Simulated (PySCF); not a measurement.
C5H10BN.
SMILES with atom numbers: `[CH2:1]=[C:2]([CH3:3])[BH2-:4][N+:5]#[C:6][CH3:7]` (hydrogens: H8, H9 on C1; H10, H11, H12 on C3; H13, H14 on B4; H15, H16, H17 on C7)

Structure used (GFN2-xTB), in Å, numbered top down from 1:
```
atom  x, y, z in Å
C1    -0.959    1.141    0.784
C2    -1.342    0.100    0.060
C3    -2.805   -0.158   -0.162
B4    -0.372   -0.985   -0.653
N5     1.017   -0.616   -0.377
C6     2.059   -0.224   -0.091
C7     3.372    0.238    0.245
H8    -1.666    1.827    1.232
H9     0.080    1.370    0.973
H10   -3.028   -0.138   -1.228
H11   -3.427    0.581    0.342
H12   -3.069   -1.150    0.205
H13   -0.483   -0.969   -1.841
H14   -0.516   -2.078   -0.195
H15    3.481    1.282   -0.048
H16    4.120   -0.359   -0.277
H17    3.530    0.149    1.320
```

The closed-shell ground state was solved at several levels (PySCF, density fitting, gas phase, non-relativistic).

```csv
level,basis functions,total energy (Eh),HOMO (eV),LUMO (eV),gap (eV),dipole (D)
CAM-B3LYP/def2-SVPD,220,-275.7564,-7.56,0.42,7.98,6.93
PBE0/pcSseg-1,169,-275.7311,-6.23,-0.54,5.69,6.73
```

(1) Estimate the row for B3LYP/pcJ-1, a basis of 289 functions; the other rows only guide the guess.

(2) Over all these levels, which gives the widest orbital gap and which the narrowest?

(3) How far do the dipole and the HOMO energy spread over the levels?

Answers

(1) Total energy -276.1390 Eh, HOMO -6.01 eV, LUMO -0.82 eV, gap 5.19 eV, dipole 6.73 D.

(2) CAM-B3LYP/def2-SVPD (range-separated hybrid) has the widest, 7.98 eV, and B3LYP/pcJ-1 (global hybrid, 20 % exact exchange) the narrowest, 5.19 eV. Functional and basis both differ between the two, so the spread mixes both effects.

(3) The dipole runs from 6.73 to 6.93 D (mean 6.80 D) and the HOMO from -7.56 to -6.01 eV.

One conformer stands for the species.

Wall-clock times with 17 atoms in the input: PBE0/pcSseg-1 NMR shielding, 44 s; TDDFT CAM-B3LYP/def2-SVPD, 70 s; B3LYP/pcJ-1 indirect spin-spin coupling, 2.5 min. They ran on one thread of Intel Xeon at 2.7 GHz. The times give a sense of scale, and aren't a controlled comparison. The hosts were shared with other jobs, which can slow a run.
